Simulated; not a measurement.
The numbers below are computed, except where a source is named.
Tm3+, configuration [Xe] 4f12.

Level of theory: Dirac Kohn-Sham, exchange-only LDA, spin-unpolarised, spherical densities, finite nucleus; open shells fill j = l - 1/2 first; Fermi nuclear charge, rms radius 5.2256 fm (a radial shooting solver on a logarithmic mesh with Libxc functionals).

Energy parts (hartree):
total: -13563.7033
kinetic: 15017.5944
electron-nucleus: -33558.8723
Hartree: 5247.8849
exchange: -270.3103

Orbitals (lengths in bohr, moments of r in powers of bohr; <r^-3> diverges for s and p1/2; r(max) is where P^2 peaks):
| orbital | occ. | eigenvalue (hartree) | <r^-3> | r(max) | <r> | <1/r> |
|---|---|---|---|---|---|---|
| 1s1/2 | 2 | -2174.834 | - | 0.01262 | 0.02003 | 79.00 |
| 2s1/2 | 2 | -367.7284 | - | 0.07213 | 0.08436 | 19.04 |
| 2p1/2 | 2 | -350.7299 | - | 0.05404 | 0.07010 | 19.02 |
| 2p3/2 | 4 | -314.7540 | 12810 | 0.06036 | 0.07749 | 16.42 |
| 3s1/2 | 2 | -83.54026 | - | 0.2037 | 0.2208 | 6.970 |
| 3p1/2 | 2 | -76.03066 | - | 0.1913 | 0.2104 | 6.891 |
| 3p3/2 | 4 | -68.43830 | 2809 | 0.2045 | 0.2243 | 6.222 |
| 3d3/2 | 4 | -55.55741 | 479.9 | 0.1610 | 0.1974 | 6.112 |
| 3d5/2 | 6 | -53.89680 | 417.7 | 0.1647 | 0.2017 | 5.949 |
| 4s1/2 | 2 | -17.37659 | - | 0.4648 | 0.4978 | 2.923 |
| 4p1/2 | 2 | -14.35490 | - | 0.4663 | 0.5058 | 2.815 |
| 4p3/2 | 4 | -12.62951 | 638.1 | 0.4945 | 0.5379 | 2.582 |
| 4d3/2 | 4 | -7.64205 | 93.72 | 0.4958 | 0.5640 | 2.362 |
| 4d5/2 | 6 | -7.32740 | 80.05 | 0.5049 | 0.5754 | 2.305 |
| 5s1/2 | 2 | -3.02349 | - | 1.082 | 1.209 | 1.107 |
| 5p1/2 | 2 | -2.17985 | - | 1.174 | 1.347 | 0.9814 |
| 5p3/2 | 4 | -1.94883 | 84.05 | 1.259 | 1.447 | 0.9018 |
| 4f5/2 | 6 | -1.28165 | 12.43 | 0.4893 | 0.7442 | 1.762 |
| 4f7/2 | 6 | -1.23489 | 11.87 | 0.4947 | 0.7577 | 1.735 |
| 5d3/2 | 0 | -0.88985 | 6.034 | 1.686 | 2.059 | 0.6194 |
| 5d5/2 | 0 | -0.87008 | 5.097 | 1.726 | 2.103 | 0.6049 |
| 6s1/2 | 0 | -0.84578 | - | 2.687 | 2.940 | 0.4362 |

The highest occupied level is 4f7/2 at -33.603 eV. Summed over all electrons, <r^2> = 32.97 bohr^2, which gives a Langevin (diamagnetic) susceptibility term of -26.1 x 10^-6 cm^3/mol. The density falls to 0.001 e/bohr^3 at r = 3.12 bohr. The electron density at the nucleus is 9.458e+05 e/bohr^3. For comparison, the ionisation energy in NIST's Atomic Spectra Database is 42.41 eV (semi-empirical). In exact Kohn-Sham theory the highest level is minus the ionisation energy, but local and semilocal functionals leave it too shallow, through self-interaction and a potential that decays too fast; potentials with the right tail come closer.

Beside tabulated values, note that spin-unpolarised runs miss the spin-polarisation part of the exchange energy of open shells.

The run behind this needed 0.15 s of wall time on one thread (processor not recorded).
